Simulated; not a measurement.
Values are calculated unless marked as measured or tabulated.
Isoelectronic series with 14 electrons, each ion in its NIST ground configuration. Code: a radial shooting solver on a logarithmic mesh with Libxc functionals. Model: scalar-relativistic Kohn-Sham, PBE, spin-polarised, spherical densities, point nucleus; open shells are filled with parallel spins first (spin-orbit coupling, left out, can overturn this in heavy ions). Total energies (hartree) and mean radii <r> (bohr) (* marks an orbital that is empty in some or all of the ions):

ion    configuration  E (hartree)  3p down*   3p up  3s down   3s up
Si      [Ne] 3s2 3p2   -289.86612     2.867   2.746    2.163   2.163
Ti8+    [Ne] 3s2 3p2   -830.79052    0.9175  0.9127   0.8999  0.8964
Zn16+   [Ne] 3s2 3p2  -1665.18546    0.5694  0.5677   0.5777  0.5761
Sr24+   [Ne] 3s2 3p2  -2800.84467    0.4135  0.4127   0.4247  0.4238
Pd32+   [Ne] 3s2 3p2  -4249.19786    0.3242  0.3237   0.3344  0.3338
Xe40+   [Ne] 3s2 3p2  -6025.64858    0.2659  0.2656   0.2743  0.2740
Sm48+   [Ne] 3s2 3p2   -8150.4695    0.2248  0.2246   0.2312  0.2310
Yb56+   [Ne] 3s2 3p2  -10650.2144    0.1942  0.1940   0.1986  0.1984
Pt64+   [Ne] 3s2 3p2  -13559.9407    0.1703  0.1702   0.1727  0.1726
Rn72+   [Ne] 3s2 3p2  -16926.8435    0.1512  0.1511   0.1516  0.1515
Pu80+   [Ne] 3s2 3p2  -20816.5498    0.1355  0.1355   0.1338  0.1338
No88+   [Ne] 3s2 3p2  -25324.9342    0.1224  0.1223   0.1184  0.1184
Ds96+   [Ne] 3s2 3p2  -30602.9425    0.1112  0.1111   0.1047  0.1047

Time and hardware: 13 timed runs behind this needed 0.08 to 0.11 s of wall time each (median 0.09 s), on one thread (processor not recorded).
